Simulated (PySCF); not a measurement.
FGeH5OSi, SMILES F[SiH2][O][GeH3]. Atoms are numbered in the order given.

```xyz
9

Si     1.7295     0.3965    -0.3062
F      1.8468     1.0645     1.1697
O      0.1513     0.2504    -0.7153
Ge    -1.3057    -0.4839     0.0127
H      2.3929    -0.9330    -0.2161
H      2.3883     1.3037    -1.2772
H     -1.9579     0.5663     0.9233
H     -2.2113    -0.8589    -1.1669
H     -0.8725    -1.7268     0.8117
```
Charge 0, spin multiplicity 1.

Geometry: PBE0-D3(BJ)/def2-SVP. This is a generated structure with no PubChem entry under its InChIKey; it may be hypothetical. The values are those of a single conformer.

Calculation: PySCF with PBE/def2-TZVP.

ESP charges are fitted to the potential on shells at 1.4 to 2.0 van der Waals radii. Atomic charges (e):

| atom | meta-Löwdin | IAO | ESP fit | Mulliken |
|---|---|---|---|---|
| Si1 | 1.08 | 1.22 | ? | 0.52 |
| F2 | -0.49 | -0.53 | -0.25 | -0.30 |
| O3 | -0.77 | -0.82 | ? | -0.39 |
| Ge4 | 0.57 | 0.67 | 0.30 | 0.26 |
| H5 | -0.13 | -0.17 | -0.09 | -0.06 |
| H6 | -0.11 | -0.15 | -0.07 | -0.04 |
| H7 | -0.05 | -0.08 | ? | 0.01 |
| H8 | -0.05 | -0.08 | ? | 0.00 |
| H9 | -0.06 | -0.09 | ? | 0.00 |

Task: Complete the blanks. (The exact figures need the calculation; the answer reports its results.)

Result: 
- Si1, ESP fit: 0.52
- O3, ESP fit: -0.34
- H7, ESP fit: -0.02
- H8, ESP fit: -0.03
- H9, ESP fit: -0.03
